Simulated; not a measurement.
Basis-set extrapolation for C2H5BO2 (`BC(=O)CO`) (PBE0-D4/def2-TZVP geometry, frozen core). Multiplicity 1, RHF reference.

|  | def2-TZVPP | def2-QZVPP |
| --- | --- | --- |
| HF | -253.112629 | -253.124076 |
| MP2 correlation | -0.899435 | -0.964537 |
| CCSD(T) correlation | -0.965880 | not run |

Energies in hartree. Use E(X) = E(∞) + A·exp(−7.88·√X) for Hartree–Fock and E(X) = E(∞) + B·X^(−2.97) for correlation, with X = 3 and 4, and add CCSD(T) minus MP2 of the smaller set to the MP2 limit.

Question: What is the CCSD(T) energy at the basis-set limit?

Answer: HF limit: -253.124076 + (-0.011447) × 0.13774 = -253.12565. MP2 limit: -0.964537 + (-0.065102) × 0.74074 = -1.01276. Higher-order term: -0.965880 − (-0.899435) = -0.06644. Total: -254.20485 hartree, 79.3 kcal/mol below CCSD(T)/def2-TZVPP.

Wall-clock times of runs on this molecule (10 atoms): PBE0-D4/def2-TZVPP single point, 3.9 s; CCSD(T)/def2-TZVPP single point, 3.3 min. They ran on 2 threads of Arm Neoverse V1. The hosts were shared with other jobs. The program was a development build.
